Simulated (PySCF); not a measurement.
Tl(CH3)2(OH) at several levels of theory

Computed with PySCF 2.14.0 (density fitting, no spin-orbit coupling) at the geometry relaxed with TPSS:

```xyz
11
Tl(CH3)2(OH) (singlet)
Tl    0.0728    0.0723    0.0419
C     2.2211   -0.4555   -0.0077
H     2.4380   -0.8181   -1.0246
H     2.8505    0.4123    0.2385
H     2.3565   -1.2686    0.7212
C    -1.5251    1.6193    0.0557
H    -1.7700    1.8596   -0.9923
H    -2.4075    1.2052    0.5681
H    -1.1596    2.5192    0.5748
O    -0.7874   -1.8950    0.0973
H    -1.7611   -1.8328    0.1297
```

```json
{"level": "TPSS", "basis": "Tl def2-SVP with ECP60, C def2-SVP, H def2-SVP, O def2-SVP", "state": "singlet", "HOMO (eV)": "-5.40", "gap (eV)": "4.17", "charge on Tl1 (e)": "0.37", "dipole about the centre of mass (D)": "2.81", "largest force component (eV/Å)": "0.03"}
{"level": "PBE", "basis": "the same", "state": "singlet", "HOMO (eV)": "-5.33", "gap (eV)": "3.97", "charge on Tl1 (e)": "0.33", "dipole about the centre of mass (D)": "2.73", "largest force component (eV/Å)": "0.18"}
{"level": "TPSS", "basis": "Tl x2c-SVPall, C x2c-SVPall, H x2c-SVPall, O x2c-SVPall", "state": "singlet", "HOMO (eV)": "-5.39", "gap (eV)": "4.18", "charge on Tl1 (e)": "0.53", "dipole about the centre of mass (D)": "2.77", "largest force component (eV/Å)": "0.23"}
```

Charges are Mulliken's, which hang on the basis. The relaxation used the grid (50, 194), these runs (75, 302) or, all-electron (x2c bases, spin-free X2C Hamiltonian), (99, 590).

Q: A further run in the first row's basis gives HOMO (eV) -5.21, gap (eV) 3.90, charge on Tl1 (e) 0.30, dipole about the centre of mass (D) 2.71, largest force component (eV/Å) 0.26. Which level was it?
A. TPSSh
B. BLYP
C. B3LYP

A: B. The others give HOMO -6.58 eV (B3LYP); -6.00 eV (TPSSh).

In the first row's basis the gap widens with exact exchange: 3.9 to 4.2 eV for BLYP, PBE, TPSS (none); 5.0 to 5.6 eV for TPSSh, B3LYP (a fixed share).

No frequency check is given that shows the relaxed geometry to be a minimum.

Run times: 6 timed runs behind this (inputs of 11 atoms) took 7.3 to 70 s of wall time each (median 9.4 s), on 2 threads of Intel Xeon Platinum 8375C (Ice Lake). The hosts were shared, so the times are rough.
